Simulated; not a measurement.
Reaction (redistribution): `C#C[SiH2][GeH3]` + `[NH2][InH][Cl]` → `N[SiH2][GeH3]` + `C#[C][InH][Cl]`

Computed with an electronic-structure code on PBE0-D4/def2-TZVP structures; ΔE is electronic, products minus reactants. CCSD(T)/CBS adds triple-zeta CCSD(T) − MP2 to the extrapolated MP2 energy (def2 sets, frozen cores). Functionals use def2-TZVPP. Elements past krypton have def2 core potentials. For Ge, In outer-core shells are correlated without core-valence functions, which leaves a few kJ/mol of doubt a bond. Scalar relativity is left out up to krypton. One conformer a species, not always the lowest.

`C#C[SiH2][GeH3]`:

Cartesian coordinates in Å:
```
C -1.125 0.213 -2.483
C -1.040 0.222 -1.279
Si -0.842 0.218 0.533
Ge 1.415 -0.319 1.060
H -1.208 0.207 -3.545
H -1.194 1.562 1.060
H -1.766 -0.786 1.118
H 1.776 -1.704 0.502
H 2.366 0.723 0.450
H 1.618 -0.335 2.585
```

`[NH2][InH][Cl]`:

```xyz
6

N    -0.186    1.121    0.224
In    0.424   -0.726   -0.218
Cl   -1.017   -2.272    0.785
H     0.113    1.918   -0.316
H    -1.125    1.249    0.566
H     1.791   -1.290   -1.041
```

`N[SiH2][GeH3]`:

Cartesian coordinates in Å:
```
N 0.700 -1.658 0.097
Si 0.670 -0.013 0.607
Ge -0.975 1.139 -0.668
H -0.158 -2.184 0.052
H 1.468 -2.251 0.369
H 2.021 0.555 0.357
H 0.371 0.211 2.056
H -2.332 0.415 -0.570
H -0.590 1.214 -2.155
H -1.174 2.573 -0.145
```

`C#[C][InH][Cl]`:

```xyz
6

C     0.349    0.564    1.891
C     0.157    0.291    0.730
In   -0.163   -0.143   -1.270
Cl   -0.858   -2.338   -1.620
H     0.516    0.797    2.918
H    -0.001    0.829   -2.649
```

| level | ΔE (kcal/mol) |
| --- | --- |
| PBE-D4 | -1.1 |
| PBE0-D4 | -2.8 |
| BHLYP-D4 | -4.2 |
| PBE | -1.2 |
| r2SCAN | -2.1 |
| BHLYP | -4.3 |
| SCS-MP2/def2-TZVPP | -4.0 |
| CCSD/def2-TZVPP | -4.5 |

(1) What does CCSD(T)/CBS give? (An estimate is asked.)

Largest T1 diagnostic among the species: 0.014.

Answers

(1) Computed: -2.7 kcal/mol. The listed levels differ from it by 1.6, -0.1, -1.5, 1.5, 0.6, -1.6, -1.3, -1.8 kcal/mol.

From PBE to PBE0 (25 % exact exchange), in def2-TZVPP and without D4, ΔE moves by −1.6 kcal/mol. In def2-TZVPP, CCSD(T) changes the Hartree–Fock value by +2.4 kcal/mol (the triples alone add +0.5 kcal/mol) and MP2 changes it by +2.8 kcal/mol.

CCSD(T)/CBS has its own doubt, a few kJ/mol and more with outer-core shells, so smaller differences from it don't rank the levels.

Wall-clock times of runs on species here (6 to 10 atoms): PBE-D4/def2-TZVPP single point (4 runs), 3 to 4.2 s each on 2 to 4 threads; BHLYP-D4/def2-TZVPP single point (4 runs), 3 to 4.4 s each on 2 to 4 threads; PBE0-D4/def2-TZVPP single point (4 runs), 2.9 to 4.7 s each on 2 to 4 threads; PBE0-D4/def2-TZVP relaxation (4 runs), 28 to 38 s each on 2 to 4 threads; CCSD(T)/def2-TZVPP single point (4 runs), 3.9 s to 3.1 min each on 2 to 4 threads, plus one NVIDIA H100 GPU for one of the runs; PBE0-D4/def2-TZVP vibrational analysis (4 runs), 1.9 to 2.5 min each on 2 to 4 threads. They ran on various AMD EPYC and Arm Neoverse processors (where recorded). Some hosts and some GPUs were shared, and the program was a development build.
